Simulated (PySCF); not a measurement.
C5H5, charge +1, singlet, geometry from GFN2-xTB (a state made from the parent by changing its charge). Base run: DF-HF/6-31G (PySCF).

Input for PySCF:
```python
from pyscf import gto, scf

mol = gto.Mole()
mol.atom = '''
    C     0.50074537    0.81819175   -0.32988210
    C    -0.70586189    1.17009358   -0.08873302
    C    -1.00965129   -0.27913191    0.33848979
    C     0.26297918   -1.10749204    0.19311027
    C     1.27133515   -0.33588026   -0.26240290
    H    -1.35970528    2.01262902   -0.11341136
    H    -1.34874892   -0.27046700    1.37881688
    H    -1.80242205   -0.67186881   -0.30541626
    H     0.29282264   -2.15544713    0.43482971
    H     2.30077447   -0.50953277   -0.49831117
'''
mol.basis = '6-31g'
mol.charge = 1
mol.verbose = 4
mol.build()

mf = scf.RHF(mol)
mf = mf.density_fit(auxbasis='def2-universal-jkfit')
mf.kernel()
```

Variants of this job, named by their change:

| change | basis functions | E (Eh) | HOMO (eV) | HOMO-LUMO gap (eV) |
|---|---|---|---|---|
| base | 55 | -191.75407 | -15.37 | 10.76 |
| basis = STO-3G | [?] | [?] | [?] | [?] |
| basis = pcseg-0 | 55 | -191.26591 | -15.76 | 10.67 |
| basis = LANL2DZ | 55 | -191.76479 | -15.45 | 10.64 |
| basis = 3-21G | 55 | -190.74665 | -15.56 | 10.79 |
| basis = 6-31G* | 80 | -191.84155 | -15.31 | 10.88 |
| basis = pc-1 | 95 | [?] | -15.45 | 10.67 |
| basis = pcseg-1 | 95 | [?] | [?] | [?] |
| basis = 6-31+G* | 100 | -191.84333 | -15.34 | 10.61 |
| basis = aug-pcseg-1 | [?] | [?] | -15.33 | [?] |
| basis = 6-311+G(2d,p) | 165 | -191.89223 | -15.32 | 10.63 |
| basis = def2-TZVP | 185 | -191.91084 | -15.34 | 10.74 |
| basis = def2-TZVPP | 225 | -191.91264 | -15.33 | 10.74 |

Question: Complete the blanks.

Answer: 
- basis = STO-3G, basis functions: 30
- basis = STO-3G, E (Eh): -189.53847
- basis = STO-3G, HOMO (eV): -14.79
- basis = STO-3G, HOMO-LUMO gap (eV): 12.00
- basis = pc-1, E (Eh): -191.77909
- basis = pcseg-1, E (Eh): -191.77625
- basis = pcseg-1, HOMO (eV): -15.44
- basis = pcseg-1, HOMO-LUMO gap (eV): 10.66
- basis = aug-pcseg-1, basis functions: 160
- basis = aug-pcseg-1, E (Eh): -191.79179
- basis = aug-pcseg-1, HOMO-LUMO gap (eV): 10.58

Totals compare only among sets that treat the same electrons; sets with core potentials leave the core out.
